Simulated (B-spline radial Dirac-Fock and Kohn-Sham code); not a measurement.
Scattering functions of Md⁷⁹⁺

System: mendelevium as Md⁷⁹⁺ in the configuration [Ar] 3d4.

Model: Dirac-Fock orbitals of the configuration average with a finite nucleus. Program: a radial finite-basis atomic code. f₀ is the Fourier transform of the spherical electron density, S the Waller-Hartree incoherent function, and s = sin θ/λ. The electron scattering factor follows from the Mott-Bethe formula f_e = 0.023934 Å⁻¹·(Z − f₀)/s².

```csv
s (Å⁻¹),f₀,S,f_e (Å)
0,22.000,0.000,–
0.05,21.996,0.004,756.355
0.1,21.983,0.016,189.119
0.15,21.962,0.037,84.075
0.2,21.933,0.066,47.310
0.25,21.895,0.103,30.293
0.3,21.849,0.147,21.049
0.35,21.795,0.200,15.475
0.4,21.732,0.261,11.857
0.45,21.662,0.329,9.377
0.5,21.584,0.404,7.603
0.6,21.405,0.577,5.292
0.7,21.196,0.777,3.898
0.8,20.958,1.003,2.993
0.9,20.693,1.252,2.373
1,20.404,1.524,1.929
1.1,20.090,1.814,1.600
1.2,19.756,2.122,1.350
1.4,19.029,2.779,1.001
1.6,18.241,3.478,0.774
1.8,17.408,4.201,0.617
2,16.548,4.934,0.505
2.5,14.376,6.731,0.332
3,12.334,8.385,0.236
3.5,10.558,9.843,0.177
4,9.106,11.101,0.137
5,7.118,13.098,0.090
6,5.988,14.580,0.063
```

f₀ starts at the number of electrons, 22, and has fallen to half at s ≈ 3.38 Å⁻¹. The sum of ⟨r²⟩ over the electrons is 0.2289 bohr². For an ion f_e diverges as s goes to zero, because of the net charge.

Values without a named source are computed, but for edge energies of neutral atoms, which are taken from tables.
